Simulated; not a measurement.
## Cost against result

Saddle point of C3H8BCl, singlet (C₃H₈BCl ([CH3][CH2][B]([CH3])[Cl]) → CH₂BCl ([CH2][B][Cl]) + C₂H₆ (CC); bonds formed: C2–H5; bonds broken: B1–C2, C4–H5), PBE0-D4/def2-TZVP structure:

B1  (-0.126, 1.123, 0.103)
C2  (0.560, -0.501, 0.166)
C3  (-0.308, -1.650, 0.644)
C4  (0.092, 1.862, -1.107)
H5  (-0.331, 0.155, -0.693)
Cl6  (-1.077, 1.506, 1.549)
H7  (1.255, -0.191, 0.954)
H8  (1.180, -0.766, -0.695)
H9  (-0.988, -1.995, -0.139)
H10  (-0.910, -1.347, 1.502)
H11  (0.312, -2.496, 0.945)
H12  (0.671, 1.454, -1.931)
H13  (-0.329, 2.845, -1.298)
(Å)

Barriers are electronic and count from the start structure reached by relaxing down the imaginary mode.

Basis: as named in each row; cores frozen in the correlated methods. B3LYP uses VWN-RPA correlation. Extrapolation: Hartree–Fock as exp(−7.88 √X), correlation as X^−2.97.

Times are rough, for one single point on 8 threads of a shared host (AMD EPYC 9R45).

The estimate by CCSD(T) at an estimated basis limit (MP2 extrapolated from triple and quadruple zeta, plus CCSD(T) − MP2 in triple zeta) is 3.057 eV.

| method | basis | time (s) | barrier (eV) | method less estimate |
| --- | --- | --- | --- | --- |
| HF | STO-3G | under 1 | 5.698 | 2.641 |
| PBE-D4 | STO-3G | under 1 | 3.884 | 0.827 |
| SPW92 | def2-SVP | under 1 | 2.619 | -0.439 |
| B3LYP-D4 | 6-31G | under 1 | 3.274 | 0.217 |
| PBE-D4 | def2-SVP | under 1 | 2.750 | -0.307 |
| PBE0-D4 | def2-SVP | under 1 | 3.013 | -0.044 |
| SPW92 | def2-TZVPP | under 1 | 2.593 | -0.465 |
| PBE-D4 | def2-TZVPP | under 1 | 2.724 | -0.334 |
| BLYP-D4 | def2-TZVPP | under 1 | 2.833 | -0.224 |
| B3LYP-D4 | def2-TZVPP | under 1 | 3.030 | -0.027 |
| BHLYP-D4 | def2-TZVPP | under 1 | 3.337 | 0.279 |
| PBE0-D4 | def2-TZVPP | under 1 | 2.974 | -0.083 |
| CAM-B3LYP-D4 | def2-TZVPP | under 1 | 3.154 | 0.097 |
| wB97M-V | def2-SVP | 1 | 3.138 | 0.081 |
| r2SCAN-D4 | def2-TZVPP | 1 | 2.920 | -0.138 |
| r2SCAN0-D4 | def2-TZVPP | 1 | 3.091 | 0.033 |
| CCSD(T) | def2-SVP | 1 | 3.153 | 0.095 |
| B2PLYP | def2-TZVPP | 1 | 3.068 | 0.010 |
| RPA on PBE | def2-TZVPP | 1 | 3.021 | -0.036 |
| PBE-QIDH | def2-TZVPP | 2 | 3.121 | 0.064 |
| wB97X-V | def2-TZVPP | 2 | 3.197 | 0.139 |
| wB97M-V | def2-TZVPP | 2 | 3.104 | 0.047 |
| B97M-V | def2-TZVPP | 2 | 3.040 | -0.017 |
| MP2 | def2-QZVPP | 8 | 2.997 | -0.061 |
| CCSD(T) | def2-TZVPP | 36 | 3.070 | 0.013 |

All methods are single points on the PBE0-D4 structures.

No T1 diagnostic of these runs exceeds 0.011. The restricted Hartree–Fock reference is unstable towards an unrestricted one at one or more of these structures.

Labels in which every atom is bracketed show which atoms are joined, not bond orders.
